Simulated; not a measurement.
Reactions of CH6AlNSi, SMILES `[SiH3][CH]1[NH][AlH]1`.

Calculated with an electronic-structure code (gas phase, PBE0-D4/def2-TZVP geometries, no zero-point term in ΔE). CBS: MP2 limit from def2 TZ/QZ plus the TZ coupled-cluster correction, frozen cores. This one scheme is used for every species. DFT in def2-TZVPP. B3LYP here is the variant with VWN-RPA as its local correlation; programs differ in this. For Ga, Ge outer-core shells are correlated without core-valence functions, which leaves a few kJ/mol of doubt a bond. Scalar relativity is left out up to krypton. One conformer a species, not always the lowest. Close contacts that the SMILES don't draw, and that count in the energies: F···B 1.87 Å in `B[SiH2]C(B)F`.

| reaction | B3LYP-D4 (eV) | B2PLYP (eV) |
| --- | --- | --- |
| `[SiH3][CH]1[NH][AlH]1` + `CC[SiH2]F` → `F[SiH2]C[SiH3]` + `C[CH]1[NH][AlH]1` | -0.13 | -0.13 |
| `[SiH3][CH]1[NH][AlH]1` + `CS[SiH3]` → `CS[SiH2][SiH3]` + `[CH2]1[NH][AlH]1` | 0.01 | 0.04 |
| `[SiH3][CH]1[NH][AlH]1` + `[NH2][GeH3]` → `[SiH3][NH][GeH3]` + `[CH2]1[NH][AlH]1` | -0.51 | -0.52 |
| `[SiH3][CH]1[NH][AlH]1` + `C[O][GeH2][OH]` → `[OH][GeH2][O][SiH3]` + `C[CH]1[NH][AlH]1` | -1.64 | -1.69 |
| `[SiH3][CH]1[NH][AlH]1` + `CNCS` → `CNCS[SiH3]` + `[CH2]1[NH][AlH]1` | -0.66 | -0.64 |
| `[SiH3][CH]1[NH][AlH]1` + `N[SiH2]S` → `N[SiH2]S[SiH3]` + `[CH2]1[NH][AlH]1` | -0.59 | -0.59 |
| `[SiH3][CH]1[NH][AlH]1` + `[CH3][Ga]([CH3])[OH]` → `[CH3][Ga]([CH3])[O][SiH3]` + `[CH2]1[NH][AlH]1` | -1.06 | -1.06 |
| `[SiH3][CH]1[NH][AlH]1` + `B[SiH2]C(B)F` → `B[SiH2][CH]1[NH][AlH]1` + `BC(F)[SiH3]` | 0.05 | 0.06 |
| `[SiH3][CH]1[NH][AlH]1` + `CBC` → `CB[SiH3]` + `C[CH]1[NH][AlH]1` | 0.72 | 0.73 |
| `[SiH3][CH]1[NH][AlH]1` + `C=C([SiH3])S` → `C=C(S)[SiH2][SiH3]` + `[CH2]1[NH][AlH]1` | 0.00 | 0.05 |

(1) Give the CCSD(T)/CBS values in the same order. (An estimate is asked.)

Largest T1 diagnostic: 0.015, for `B[SiH2][CH]1[NH][AlH]1`.

Results:

(1) Computed: -0.13, 0.03, -0.50, -1.68, -0.62, -0.59, -1.01, 0.08, 0.73, 0.04 eV.

Wall times of runs on species here (7 to 14 atoms): PBE0-D4/def2-TZVPP single point (24 runs), 1.2 to 5.5 s each on 2 to 4 threads, plus one NVIDIA H100 GPU for one of the runs; PBE0-D4/def2-TZVP vibrational analysis (16 runs), 38 s to 2.9 min each on 2 to 4 threads, plus one NVIDIA H100 GPU for 2 of the runs. They ran on various AMD EPYC, Arm Neoverse and Intel Xeon processors (where recorded). Some hosts and some GPUs were shared with other jobs. The program was a development build.
